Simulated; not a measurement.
Hg2.75+, 77.25 electrons, occupied as [Xe] 4f14 5d(up 5, down 4.25) (fractional occupations, a model configuration). Method: scalar-relativistic Kohn-Sham, SCAN, spin-polarised, spherical densities, finite nucleus; meta-GGA in the generalised Kohn-Sham scheme; Fermi nuclear charge, rms radius 5.4648 fm; computed with a radial shooting solver on a logarithmic mesh with Libxc functionals.

Unscreened Slater integrals over Kohn-Sham orbitals (cm^-1). They are taken over the spin-up orbitals.

| integral | value |
|---|---|
| F0(5d,5d) | 142690 |
| F2(5d,5d) | 74423 |
| F4(5d,5d) | 49484 |
| F0(5d,5p) | 161120 |
| F2(5d,5p) | 80588 |
| G1(5d,5p) | 97543 |
| G3(5d,5p) | 60539 |
| F0(5d,4f) | 184330 |
| F2(5d,4f) | 43572 |
| F4(5d,4f) | 20317 |
| G1(5d,4f) | 13669 |
| G3(5d,4f) | 13181 |
| G5(5d,4f) | 10636 |
| F0(5p,5p) | 190490 |
| F2(5p,5p) | 102830 |
| F0(5p,4f) | 234950 |
| F2(5p,4f) | 72547 |
| G2(5p,4f) | 26644 |
| G4(5p,4f) | 22799 |
| F0(4f,4f) | 415640 |
| F2(4f,4f) | 207470 |
| F4(4f,4f) | 132350 |
| F6(4f,4f) | 95871 |

Derived for the open shells (J is the average intra-shell exchange parameter used in DFT+U). 5d: Racah B = F2/49 - 5 F4/441 = 957.8 cm^-1, C = 35 F4/441 = 3927 cm^-1, C/B = 4.10, F4/F2 = 0.665, J = (F2 + F4)/14 = 8851 cm^-1.

Timing: the calculation behind this needed 0.2 s of wall time on one thread (processor not recorded).
